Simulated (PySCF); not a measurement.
The numbers are results of PBE-D3(BJ)/def2-TZVP // B3LYP-D3(BJ)/def2-SVP run with PySCF 2.14.0, not measurements. All species are isolated molecules in the gas phase. One relaxed conformer stands for a flexible species; it need not be the lowest. Delta-SCF ions had no search for a lower state. Excitations are Tamm–Dancoff values on a coarser integration grid. The basis has no diffuse functions, so Rydberg states are missing or too high.

Reference species (SMILES): `Bc1ccc(F)s1` (neutral, multiplicity 1).

```
Property                                        Value
-------------------------------------------  --------
HOMO                                         -6.34 eV
LUMO                                         -2.95 eV
brightest of the four lowest singlets (TDA)   4.74 eV
vertical ionisation energy (Delta-SCF)        9.16 eV
```

Changed species: `Bc1cscc1F`.

Predict the effect on the HOMO, LUMO, brightest of the four lowest singlets (TDA) and vertical ionisation energy (Delta-SCF).

the HOMO rises by 0.17 eV, to -6.17 eV; the LUMO falls by 0.02 eV, to -2.97 eV; the brightest of the four lowest singlets (TDA) rises by 0.27 eV, to 5.01 eV; the vertical ionisation energy (Delta-SCF) drops by 0.06 eV, to 9.10 eV.
